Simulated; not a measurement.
Reactions of trimethylindium (TMIn), C₃H₉In.

Calculated with an electronic-structure code (gas phase, PBE0-D4/def2-TZVP geometries, no zero-point term in ΔE). CCSD(T)/CBS adds triple-zeta CCSD(T) − MP2 to the extrapolated MP2 energy (def2 sets, frozen cores). Functionals use def2-TZVPP. B3LYP here is the variant with VWN-RPA as its local correlation; programs differ in this. def2 core potentials past Kr. For As, In outer-core shells are correlated without core-valence functions, which leaves a few kJ/mol of doubt a bond. Scalar relativity is left out up to krypton. One conformer a species, not always the lowest.

```
                                                                       reaction  B3LYP-D4 (eV)
                 `[CH3][In]([CH3])[CH3]` + `CNCS` → `CCNCS` + `[CH3][InH][CH3]`           0.11
`[CH3][In]([CH3])[CH3]` + `C[AsH][SiH3]` → `C[As](C)[SiH3]` + `[CH3][InH][CH3]`           0.07
`[CH3][In]([CH3])[CH3]` + `C[CH2][ZnH]` → `C[CH2][Zn][CH3]` + `[CH3][InH][CH3]`          -0.05
                   `[CH3][In]([CH3])[CH3]` + `SSS` → `CSSS` + `[CH3][InH][CH3]`           0.13
```

Task: Give the CCSD(T)/CBS values in the same order. (Estimate.)

Result: Computed: 0.16, 0.12, -0.05, 0.21 eV.

Largest T1 diagnostic: 0.014, for `SSS`.

Wall-clock times of runs on species here (5 to 14 atoms): PBE0-D4/def2-TZVPP single point (10 runs), 1.6 to 11 s each; CCSD(T)/def2-TZVPP single point (8 runs), 13 s to 6.6 min each. They ran on 2 to 4 threads of various AMD EPYC and Arm Neoverse processors (where recorded). Some hosts were shared with other jobs. The program was a development build.
